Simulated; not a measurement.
Abridged output of a molecular run:

```
Functional definition: HF
1106 factors; integrals over basis functions are off by at most 1.3e-3 eV
mean field evaluation 1: about -13277.6216 eV, gradient 4.2e1 eV
mean field evaluation 2: about -13277.7923 eV, gradient 4.2e1 eV
mean field evaluation 4: about -13281.4238 eV, gradient 4.3e0 eV
mean field evaluation 8: about -13281.4836 eV, gradient 3.8e-1 eV
mean field -13281.48415036 eV, -488.0855400124 hartree, gradient 1.5e-6 eV, S^2 0.000000; 0 other end points of the search recorded, 0 dependent functions left out
7 core orbitals not correlated: weight in the atoms' cores, before any rotation towards them, 1.000 or more for the frozen orbitals, at most 0.000 for the correlated occupied ones
reference -13281.48415036 eV, -488.0855400124 hartree; 21, 21 occupied and 85, 85 virtual orbitals, 1106 factors
second order -30.61864695 eV of doubles, -0.00000000 eV of singles
cycle   1  -30.64707019 eV  change   -2.8e-2 eV  update   1.2e-1
cycle   2  -31.32630008 eV  change   -6.8e-1 eV  update   3.4e-2
cycle   3  -31.50274234 eV  change   -1.8e-1 eV  update   1.7e-2
cycle   4  -31.49334027 eV  change    9.4e-3 eV  update   3.3e-3
cycle   5  -31.49213559 eV  change    1.2e-3 eV  update   1.5e-3
cycle   6  -31.49315081 eV  change   -1.0e-3 eV  update   4.8e-4
cycle   7  -31.49281686 eV  change    3.3e-4 eV  update   1.8e-4
cycle   8  -31.49267033 eV  change    1.5e-4 eV  update   5.2e-5
cycle   9  -31.49269764 eV  change   -2.7e-5 eV  update   1.6e-5
perturbative correction -0.77450936 eV, -0.0284626941 hartree
Total energy: -13313.75135737 eV, -489.2713379984 hartree
```

Its atoms:

```xyz
10

F     0.296    0.612   -2.050
C     0.534    0.873   -0.725
C     0.342   -0.375    0.080
F     1.178   -1.364   -0.287
O     0.222   -0.205    1.464
C    -0.879   -0.727    0.779
F    -1.950    0.081    0.724
H    -0.157    1.641   -0.376
H     1.567    1.218   -0.612
H    -1.152   -1.754    1.002
```

Task: Which basis set was used?
A. def2-QZVPP
B. def2-TZVPPD
C. cc-pV(Q+d)Z
D. def2-SVP

Result: D. It gives 113 functions.

Task: Write the keys of the input that set method, charge and spin (a neutral closed shell needs none for the last two).

Result: 
```yaml
correlation: {method: ccsd_t}
```

Wall-clock times of runs on this molecule (10 atoms): CCSD(T)/def2-SVP single point, 23 s; CCSD(T)/def2-TZVPP single point, 7.5 min. They ran on 4 threads of Intel Xeon at 2.5 GHz. The hosts were shared, so the times are rough. The program was a development build.
